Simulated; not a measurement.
Values are calculated unless marked as measured or tabulated.
Question: Db I, 105 electrons, occupied as [Rn] 5f14 6d2 7s2 7p1 (not the ground configuration). Level of theory: scalar-relativistic Kohn-Sham, PBEsol, spin-polarised, spherical densities, finite nucleus; open shells are filled with parallel spins first (spin-orbit coupling, left out, can overturn this in heavy ions); Fermi nuclear charge, rms radius 5.96 fm (estimated from 0.836 A^(1/3) + 0.57 fm) (a radial shooting solver on a logarithmic mesh with Libxc functionals). Some entries of the table are withheld. Estimate them.

orbital  occ.  eigenvalue (eV)  r(max) (bohr)
1s up       1        -161581.5       0.006216
1s down     1        -161581.5       0.006216
2s up       1        -31892.48        0.03881
2s down     1        -31892.44        0.03881
2p up       3        -25002.59        0.03477
2p down     3        -25002.56        0.03477
3s up       1        -8384.630         0.1112
3s down     1        -8384.620         0.1112
3p up       3        -6526.087         0.1176
3p down     3        -6526.076         0.1176
3d up       5        -5236.171        0.09689
3d down     5        -5236.149        0.09689
4s up       1        -2300.702         0.2464
4s down     1        -2300.673         0.2464
4p up       3        -1697.292         0.2704
4p down     3        -1697.264         0.2704
4d up       5        -1205.790         0.2728
4d down     5        -1205.758         0.2728
4f up       7        -725.0183         0.2315
4f down     7        -724.9891         0.2315
5s up       1        -553.6776         0.4961
5s down     1        -553.6112         0.4961
5p up       3        -356.8359         0.5604
5p down     3        -356.7804         0.5604
5d up       5        -184.0935         0.6209
5d down     5        -184.0358         0.6209
6s up       1         -87.0170          1.022
6s down     1         -86.6186          1.021
6p up       3         -40.1661          1.250
6p down     3         -39.3594          1.245
5f up       7         -26.5199         0.7222
5f down     7         -26.3035         0.7218
7s up       1          -8.5200          2.569
7s down     1          -7.1558          2.575
6d up       2          -5.5739            (1)
6d down     0          -4.2604            (2)
7p up       1          -2.4233          3.765
7p down     0          -1.4055          3.888

Answer: 
(1) 6d up r(max) (bohr): 1.796
(2) 6d down r(max) (bohr): 1.777

The calculation behind this took 0.48 s (wall time) on one thread (processor not recorded).
